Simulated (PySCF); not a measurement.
Isomers of C5H16N2Si.

All values: PBE0/pcSseg-1 (PySCF) at GFN2-xTB geometries, gas phase, one conformer each.

**Question.** Rank by the highest Hirshfeld charge on any atom, highest value first.
A. `[CH3:1][N:2]([CH3:3])[NH:4][Si:5]([CH3:6])([CH3:7])[CH3:8]` with C1–N2–N4–Si5 -132°
B. `[CH3:1][CH2:2][CH2:3][N:4]([CH2:5][CH3:6])[NH:7][SiH3:8]` with C1–C2–C3–N4 -59°, C2–C3–N4–C5 159°, C3–N4–C5–C6 62°, C3–N4–N7–Si8 113°
C. `[CH3:1][CH2:2][CH2:3][CH2:4][NH:5][N:6]([CH3:7])[SiH3:8]` with C1–C2–C3–C4 -179°, C2–C3–C4–N5 62°, C3–C4–N5–N6 -175°, C4–N5–N6–C7 93°
D. `[CH3:1][N:2]([CH3:3])[SiH:4]([CH3:5])[N:6]([CH3:7])[CH3:8]` with C1–N2–Si4–C5 -173°, N2–Si4–N6–C7 -52°
E. `[CH3:1][CH2:2][CH2:3][N:4]([NH2:5])[SiH:6]([CH3:7])[CH3:8]` with C1–C2–C3–N4 -66°, C2–C3–N4–N5 -70°, C3–N4–N5–H 140° and -101°, C3–N4–Si6–C7 -36°

**Answer.** A (+0.431 e), D (+0.413 e), E (+0.389 e), B (+0.340 e), C (+0.330 e).

**Question.** Rank by HOMO energy, highest first.
A. `[CH3:1][N:2]([CH3:3])[NH:4][Si:5]([CH3:6])([CH3:7])[CH3:8]` with C1–N2–N4–Si5 -132°
B. `[CH3:1][CH2:2][CH2:3][CH2:4][NH:5][N:6]([CH3:7])[SiH3:8]` with C1–C2–C3–C4 -179°, C2–C3–C4–N5 62°, C3–C4–N5–N6 -175°, C4–N5–N6–C7 93°
C. `[CH3:1][CH2:2][CH2:3][N:4]([CH3:5])[N:6]([CH3:7])[SiH3:8]` with C1–C2–C3–N4 -177°, C2–C3–N4–C5 174°, C3–N4–N6–C7 -71°

**Answer.** B (-6.14 eV), C (-6.31 eV), A (-6.46 eV).

**Question.** Rank by HOMO–LUMO gap, lowest first.
A. `[CH3:1][N:2]([CH3:3])[SiH:4]([CH3:5])[N:6]([CH3:7])[CH3:8]` with C1–N2–Si4–C5 -173°, N2–Si4–N6–C7 -52°
B. `[CH3:1][CH2:2][N:3]([CH2:4][CH3:5])[N:6]([CH3:7])[SiH3:8]` with C1–C2–N3–C4 -172°, C2–N3–C4–C5 173°, C2–N3–N6–C7 -112°
C. `[CH3:1][N:2]([CH3:3])[NH:4][Si:5]([CH3:6])([CH3:7])[CH3:8]` with C1–N2–N4–Si5 -132°
D. `[CH3:1][CH2:2][CH2:3][N:4]([CH2:5][CH3:6])[NH:7][SiH3:8]` with C1–C2–C3–N4 -59°, C2–C3–N4–C5 159°, C3–N4–C5–C6 62°, C3–N4–N7–Si8 113°
E. `[CH3:1][CH2:2][CH2:3][CH2:4][NH:5][N:6]([CH3:7])[SiH3:8]` with C1–C2–C3–C4 -179°, C2–C3–C4–N5 62°, C3–C4–N5–N6 -175°, C4–N5–N6–C7 93°

**Answer.** E (6.84 eV), D (7.03 eV), B (7.16 eV), A (7.38 eV), C (7.64 eV).

All values together:

```json
{"SMILES": "CCCN(CC)N[SiH3]", "μ (D)": "1.49", "HOMO (eV)": "-6.28", "LUMO (eV)": "0.75", "lowest IAO charge (e)": "-0.595 (N)", "highest IAO charge (e)": "+0.759 (Si)", "lowest Hirshfeld charge (e)": "-0.193 (N)", "highest Hirshfeld charge (e)": "+0.340 (Si)"}
{"SMILES": "CCN(CC)N(C)[SiH3]", "μ (D)": "0.51", "HOMO (eV)": "-6.29", "LUMO (eV)": "0.87", "lowest IAO charge (e)": "-0.437 (N)", "highest IAO charge (e)": "+0.702 (Si)", "lowest Hirshfeld charge (e)": "-0.126 (C)", "highest Hirshfeld charge (e)": "+0.331 (Si)"}
{"SMILES": "CCCN(N)[SiH](C)C", "μ (D)": "0.93", "HOMO (eV)": "-6.14", "LUMO (eV)": "1.11", "lowest IAO charge (e)": "-0.732 (C)", "highest IAO charge (e)": "+1.026 (Si)", "lowest Hirshfeld charge (e)": "-0.222 (C)", "highest Hirshfeld charge (e)": "+0.389 (Si)"}
{"SMILES": "CN(N[SiH3])C(C)(C)C", "μ (D)": "1.44", "HOMO (eV)": "-6.37", "LUMO (eV)": "0.74", "lowest IAO charge (e)": "-0.588 (N)", "highest IAO charge (e)": "+0.758 (Si)", "lowest Hirshfeld charge (e)": "-0.188 (N)", "highest Hirshfeld charge (e)": "+0.341 (Si)"}
{"SMILES": "CN(C)N[Si](C)(C)C", "μ (D)": "1.18", "HOMO (eV)": "-6.46", "LUMO (eV)": "1.18", "lowest IAO charge (e)": "-0.742 (C)", "highest IAO charge (e)": "+1.192 (Si)", "lowest Hirshfeld charge (e)": "-0.225 (C)", "highest Hirshfeld charge (e)": "+0.431 (Si)"}
{"SMILES": "CCN(C)N([SiH3])CC", "μ (D)": "0.62", "HOMO (eV)": "-6.15", "LUMO (eV)": "0.85", "lowest IAO charge (e)": "-0.437 (N)", "highest IAO charge (e)": "+0.699 (Si)", "lowest Hirshfeld charge (e)": "-0.128 (C)", "highest Hirshfeld charge (e)": "+0.328 (Si)"}
{"SMILES": "CN(C)[SiH](C)N(C)C", "μ (D)": "0.45", "HOMO (eV)": "-6.09", "LUMO (eV)": "1.29", "lowest IAO charge (e)": "-0.748 (C)", "highest IAO charge (e)": "+1.121 (Si)", "lowest Hirshfeld charge (e)": "-0.222 (C)", "highest Hirshfeld charge (e)": "+0.413 (Si)"}
{"SMILES": "CCCCNN(C)[SiH3]", "μ (D)": "0.60", "HOMO (eV)": "-6.14", "LUMO (eV)": "0.70", "lowest IAO charge (e)": "-0.427 (N)", "highest IAO charge (e)": "+0.715 (Si)", "lowest Hirshfeld charge (e)": "-0.139 (N)", "highest Hirshfeld charge (e)": "+0.330 (Si)"}
{"SMILES": "CCCN(C)N(C)[SiH3]", "μ (D)": "1.33", "HOMO (eV)": "-6.31", "LUMO (eV)": "0.85", "lowest IAO charge (e)": "-0.431 (N)", "highest IAO charge (e)": "+0.748 (Si)", "lowest Hirshfeld charge (e)": "-0.127 (N)", "highest Hirshfeld charge (e)": "+0.332 (Si)"}
{"SMILES": "CCN(N[SiH3])C(C)C", "μ (D)": "1.53", "HOMO (eV)": "-6.28", "LUMO (eV)": "0.76", "lowest IAO charge (e)": "-0.588 (N)", "highest IAO charge (e)": "+0.756 (Si)", "lowest Hirshfeld charge (e)": "-0.192 (N)", "highest Hirshfeld charge (e)": "+0.338 (Si)"}
```

Conformers: `[CH3:1][CH2:2][CH2:3][N:4]([CH2:5][CH3:6])[NH:7][SiH3:8]` with C1–C2–C3–N4 -59°, C2–C3–N4–C5 159°, C3–N4–C5–C6 62°, C3–N4–N7–Si8 113°; `[CH3:1][CH2:2][N:3]([CH2:4][CH3:5])[N:6]([CH3:7])[SiH3:8]` with C1–C2–N3–C4 -172°, C2–N3–C4–C5 173°, C2–N3–N6–C7 -112°; `[CH3:1][CH2:2][CH2:3][N:4]([NH2:5])[SiH:6]([CH3:7])[CH3:8]` with C1–C2–C3–N4 -66°, C2–C3–N4–N5 -70°, C3–N4–N5–H 140° and -101°, C3–N4–Si6–C7 -36°; `[CH3:1][N:2]([NH:3][SiH3:4])[C:5]([CH3:6])([CH3:7])[CH3:8]` with C1–N2–N3–Si4 95°; `[CH3:1][N:2]([CH3:3])[NH:4][Si:5]([CH3:6])([CH3:7])[CH3:8]` with C1–N2–N4–Si5 -132°; `[CH3:1][CH2:2][N:3]([CH3:4])[N:5]([SiH3:6])[CH2:7][CH3:8]` with C1–C2–N3–C4 177°, C2–N3–N5–Si6 -66°, N3–N5–C7–C8 -65°; `[CH3:1][N:2]([CH3:3])[SiH:4]([CH3:5])[N:6]([CH3:7])[CH3:8]` with C1–N2–Si4–C5 -173°, N2–Si4–N6–C7 -52°; `[CH3:1][CH2:2][CH2:3][CH2:4][NH:5][N:6]([CH3:7])[SiH3:8]` with C1–C2–C3–C4 -179°, C2–C3–C4–N5 62°, C3–C4–N5–N6 -175°, C4–N5–N6–C7 93°; `[CH3:1][CH2:2][CH2:3][N:4]([CH3:5])[N:6]([CH3:7])[SiH3:8]` with C1–C2–C3–N4 -177°, C2–C3–N4–C5 174°, C3–N4–N6–C7 -71°; `[CH3:1][CH2:2][N:3]([NH:4][SiH3:5])[CH:6]([CH3:7])[CH3:8]` with C1–C2–N3–N4 -70°, C2–N3–N4–Si5 138°, C2–N3–C6–C7 -74°.

Time and hardware: 10 timed runs behind this (PBE0/pcSseg-1 NMR shielding; inputs of 24 atoms) took 39 s to 2.9 min of wall time each (median 53 s), on one thread of various Arm Neoverse and Intel Xeon processors (where recorded). Some hosts were shared, so the times are rough.
